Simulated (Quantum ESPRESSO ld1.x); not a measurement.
All-electron atom: Cf74+ in [Ar] 3d6 (the NIST ground configuration). Calculated with ld1.x of Quantum ESPRESSO 7.5: Dirac Kohn-Sham, PBE, spin-unpolarised, spherical densities, point nucleus; open shells are shared between the two j in proportion to 2j + 1.

Spin-orbit splittings of the eigenvalues, e(l+1/2) - e(l-1/2), with zeta = 2 splitting/(2l+1) and mean radii in bohr:

| shell | occ. | splitting (eV) | zeta (eV) | <r> j=l-1/2 | <r> j=l+1/2 |
|---|---|---|---|---|---|
| 2p | 6 | ? | ? | 0.04080 | 0.05175 |
| 3p | 6 | 1356 | 903.8 | 0.1203 | 0.1378 |
| 3d | 6 | 275.0 | 110.0 | 0.1176 | 0.1227 |

Estimate the 2p splitting.

Answer. 5324 eV (zeta = 3549 eV).

The run behind this took 1.6 s (wall time) on one thread (processor not recorded).
